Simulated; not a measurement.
Values are calculated unless marked as measured or tabulated.
Coulomb parameter of the 4d shell of the molybdenum ion Mo3+ in the model configuration [Kr] 4d2 5s1, as a second difference U = [E(n + 1) + E(n - 1) - 2 E(n)] / (1)^2 with all orbitals relaxed. "Bare": the charge of the atom changes with n. "Screened": the 5s shell takes up the change at fixed total charge, which measures U(4d,4d) + U(5s,5s) - 2 U(4d,5s). Code: a radial shooting solver on a logarithmic mesh with Libxc functionals. Model: scalar-relativistic Kohn-Sham, r2SCAN, spin-unpolarised, spherical densities, finite nucleus; meta-GGA in the generalised Kohn-Sham scheme; Fermi nuclear charge, rms radius 4.4091 fm. Estimate both.

Answer. U(bare) = 13.022 eV, U(screened by 5s) = 1.140 eV, against the Slater integral F0(4d,4d) = 15.800 eV with frozen orbitals.

Time and hardware: 5 timed runs behind this needed 0.09 to 0.1 s of wall time each (median 0.1 s), on one thread (processor not recorded).
